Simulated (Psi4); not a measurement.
Psi4 was given this input:
```
memory 2 GB

molecule mol {
0 1
B    -0.914919    0.112100   -0.016619
N     0.730879   -0.089551    0.013276
H    -1.313993   -0.641683   -0.847374
H    -1.091550    1.255010   -0.299746
H    -1.290050   -0.160526    1.079991
H     0.933910   -1.052864    0.251240
H     1.120083    0.534559    0.709573
H     1.100043    0.131858   -0.903521
}

set {
  basis 6-31g*
  reference rks
  scf_type pk
  puream true
  d_convergence 1e-8
  dft_radial_points 99
  dft_spherical_points 590
}

energy('revpbe')
print_variables()
```

What does this run give for the nuclear repulsion energy, total energy, number of basis functions, dipole moment?


The nuclear repulsion energy comes out as 40.7880 Eh. The total energy comes out as -83.1699 Eh. The number of basis functions comes out as 40. The dipole moment is 5.49 D.
